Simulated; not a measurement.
The nuclear charge of the francium ion Fr2+ is varied continuously with 85 electrons held in [Hg] 6p5. All-electron calculation, Dirac Kohn-Sham, PBE, spin-unpolarised, spherical densities, point nucleus; open shells fill j = l - 1/2 first. Program: a radial shooting solver on a logarithmic mesh with Libxc functionals. By the Hellmann-Feynman theorem dE/dZ = E(electron-nucleus)/Z, the electronic potential at the nucleus.

Z	E (hartree)	E(electron-nucleus)/Z (hartree)	HOMO	e(HOMO) (eV)	<r> HOMO (bohr)
86	-23620.9516	-700.059	6p3/2	-14.745	2.443
86.2	-23761.2358	-702.785	6p3/2	-16.739	2.393
86.4	-23902.0660	-705.518	6p3/2	-18.794	2.347
86.6	-24043.4433	-708.257	6p3/2	-20.906	2.303
86.8	-24185.3691	-711.003	6p3/2	-23.074	2.263
87	-24327.8449	-713.756	6p3/2	-25.297	2.224
87.2	-24470.8719	-716.516	6p3/2	-27.573	2.188
87.4	-24614.4517	-719.283	6p3/2	-29.901	2.153
87.6	-24758.5857	-722.058	6p3/2	-32.280	2.121
87.8	-24903.2754	-724.840	6p3/2	-34.709	2.089
88	-25048.5222	-727.630	6p3/2	-37.187	2.060

The central difference of E at Z = 87 is -713.757 hartree, to compare with the third column; the second derivative is -13.8 hartree.

Run times: 11 timed runs behind this needed 0.14 to 0.15 s of wall time each (median 0.15 s), on one thread (processor not recorded).
